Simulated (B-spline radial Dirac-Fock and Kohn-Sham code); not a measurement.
Rf: non-radiative channels of the 4f7/2 vacancy

System: the free rutherfordium atom, [Rn] 5f14 6d2 7s2 (predicted ground configuration).

Calculated with an atomic code on a B-spline grid, using independent-particle radiative and Coulomb Auger rates from relativistic LDA hole-state orbitals, with Dirac-Fock energies. Kinetic energies are configuration averages from the vacuum level; the two-hole energies are estimated from single-hole states.

```
transition  kinetic energy (eV)  width (meV)  share (%)
   N7-O1O7                110.0         89.8        7.6
   N7-O3O4                148.7         66.4        5.6
   N7-O3O5                169.0          122       10.3
   N7-O2O7                202.9         76.3        6.4
   N7-O3O7                328.0          134       11.3
   N7-O4O7                464.4          118        9.9
   N7-O5O7                484.3          152       12.8
   N7-O7P3                632.0         18.0        1.5
   N7-O6O7                639.6          129       10.9
   N7-O7O7                643.0          133       11.2
```

The listed channels hold 87 % of the non-radiative rate. Summed by principal shells, of 1.19 eV in all: NOO 93.6 %, NOP 6.2 %, NOQ 0.2 %.
